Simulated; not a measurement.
C12H32Ga2N2⁺, that is (Et2Ga-mu-NMe2)2 with one electron fewer. Total charge 1; doublet. Geometry r2SCAN-D4/def2-SVP, that of the neutral singlet; atoms count from 1.

```
atom   x (Å)   y (Å)   z (Å)
 Ga1  -0.593   0.957   0.898
  C2  -1.099   0.746   2.809
  C3  -2.584   1.021   3.072
  C4  -1.129   2.576  -0.122
  C5  -0.807   3.887   0.604
  N6   1.381   0.530   0.621
  C7   2.015  -0.044   1.811
  C8   2.184   1.650   0.124
 Ga9   0.921  -0.866  -0.796
 C10   1.672  -2.637  -0.291
 C11   1.268  -3.794  -1.212
 C12   1.145  -0.022  -2.584
 C13   0.776  -0.903  -3.783
 N14  -1.029  -0.710  -0.197
 C15  -1.988  -0.478  -1.280
 C16  -1.479  -1.832   0.631
 H17  -0.827  -0.259   3.179
 H18  -0.479   1.450   3.397
 H19  -2.847   0.950   4.143
 H20  -2.876   2.030   2.736
 H21  -3.235   0.310   2.536
 H22  -2.219   2.507  -0.298
 H23  -0.672   2.573  -1.128
 H24  -1.266   3.920   1.607
 H25   0.278   4.020   0.749
 H26  -1.168   4.777   0.056
 H27   3.029  -0.427   1.585
 H28   1.420  -0.883   2.202
 H29   2.111   0.706   2.619
 H30   3.196   1.319  -0.179
 H31   1.702   2.112  -0.749
 H32   2.310   2.429   0.899
 H33   2.774  -2.541  -0.278
 H34   1.391  -2.873   0.752
 H35   1.602  -3.626  -2.249
 H36   1.697  -4.760  -0.890
 H37   0.174  -3.929  -1.251
 H38   2.204   0.289  -2.666
 H39   0.567   0.920  -2.614
 H40  -0.277  -1.230  -3.747
 H41   0.918  -0.384  -4.748
 H42   1.391  -1.818  -3.818
 H43  -2.106  -1.378  -1.913
 H44  -1.651   0.349  -1.922
 H45  -2.989  -0.217  -0.885
 H46  -2.469  -1.629   1.083
 H47  -0.769  -2.021   1.449
 H48  -1.566  -2.763   0.038
```

Single mean-field runs in def2-TZVP are fitted with def2-universal-jkfit.

Problem. Estimate the Mulliken populations of the heavy atoms from the PBE0/def2-TZVP orbitals of the program.

Solution. 
```
atom  charge (e)  spin (α − β)
 Ga1       -0.12          0.02
  C2       -0.20          0.13
  C3       -0.38          0.01
  C4       -0.24          0.02
  C5       -0.38          0.00
  N6        0.00          0.25
  C7       -0.31         -0.01
  C8       -0.35         -0.01
 Ga9       -0.04          0.01
 C10       -0.20          0.13
 C11       -0.38          0.01
 C12       -0.26          0.02
 C13       -0.38          0.00
 N14       -0.01          0.25
 C15       -0.35         -0.01
 C16       -0.32         -0.01
```
Mulliken values depend strongly on the basis.

Problem. Where does the spin sit?

Solution. Summed by element: Ga 0.03, C 0.29, N 0.49, H 0.19, of 1 unpaired in all. Largest on single atoms: N14 0.25, N6 0.25, C2 0.13.

Problem. And the Mayer bond orders between heavy atoms (over 0.3)?

Solution. Ga1–C2 0.95 (1.99 Å); Ga1–C4 1.04 (1.99 Å); Ga1–N6 0.65 (2.04 Å); Ga1–N14 0.63 (2.04 Å); C2–C3 0.99 (1.53 Å); C4–C5 0.98 (1.53 Å); N6–C7 0.95 (1.47 Å); N6–C8 0.95 (1.46 Å); N6–Ga9 0.62 (2.04 Å); Ga9–C10 0.95 (1.99 Å); Ga9–C12 1.03 (1.99 Å); Ga9–N14 0.61 (2.05 Å); C10–C11 0.99 (1.53 Å); C12–C13 0.98 (1.53 Å); N14–C15 0.96 (1.46 Å); N14–C16 0.94 (1.47 Å).
